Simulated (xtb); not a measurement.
BN, triplet, geometry from GFN2-xTB, atoms displaced at random by about 0.06 Å a coordinate; GFN2-xTB run with xtb.

A correct input:

xtb was given this input:
```
$ xtb mol.xyz --gfn 2 --chrg 0 --uhf 2 --opt --json

# file mol.xyz
2

B      0.02199945    -0.00659552    -0.64650952
N     -0.00884371    -0.01641566     0.57635191
```

It converges to -3.93228 Eh.

Edit:
```diff
-$ xtb mol.xyz --gfn 2 --chrg 0 --uhf 2 --opt --json
+$ xtb mol.xyz --gfn 2 --chrg 0 --uhf 2 --opt --optimise --json
```

What does the program do after this edit?

An option is misspelt. The program ignores the option; the run is otherwise unchanged.

Edit:
```diff
-$ xtb mol.xyz --gfn 2 --chrg 0 --uhf 2 --opt --json
+$ xtb mol.xyz --gfn 2 --chrg 0 --uhf 2 --opt --alpb hexaane --json
```

What does the program do after this edit?

The solvent name is misspelt. The program stops before any SCF cycle: `-1- solv_model_loadInternalParam: solvent: 'hexaane' is not parametrized`.

Edit:
```diff
-$ xtb mol.xyz --gfn 2 --chrg 0 --uhf 2 --opt --json
+$ xtb mol.xyz --gfn 3 --chrg 0 --uhf 2 --opt --json
```

Predict the outcome of the edited job.

--gfn 3 names no method. The program accepts it and gives the same energy as the correct input, -3.93228 Eh, so here the slip does no harm.
